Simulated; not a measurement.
Family: H-ended Si nanodots. Gas-phase values, no solvent. Each species was relaxed from one start; no search for lower structures was made at this level. Strings in code marks are SMILES.

Computed with CAM-B3LYP-D3(BJ)/def2-SVP // PBE-D3(BJ)/def2-SVP.

```csv
species,dipole moment (D),HOMO (eV)
Si10H16 nanodot `[SiH2]1[SiH]2[SiH2][SiH]3[SiH2][SiH]1[SiH2][SiH]([SiH2]2)[SiH2]3`,0.00,-9.02
Si14H20 nanodot `[SiH2]1[SiH]2[SiH2][SiH]3[SiH]4[SiH2][SiH]5[SiH2][SiH]([SiH]14)[SiH]([SiH2]2)[SiH]3[SiH2]5`,0.00,-8.43
Si17H36 nanodot `[SiH3][Si]([SiH3])([SiH3])[Si]([Si]([SiH3])([SiH3])[SiH3])([Si]([SiH3])([SiH3])[SiH3])[Si]([SiH3])([SiH3])[SiH3]`,–,…
Si26H32 nanodot,0.00,-8.18
```

### Question
Si17H36 is branched and has no rings; the other three are diamond-like cages. Fill in the HOMO of Si17H36 (its dipole moment is not listed and is not asked for).

### Answer

- Si17H36 nanodot, HOMO (eV): -8.55
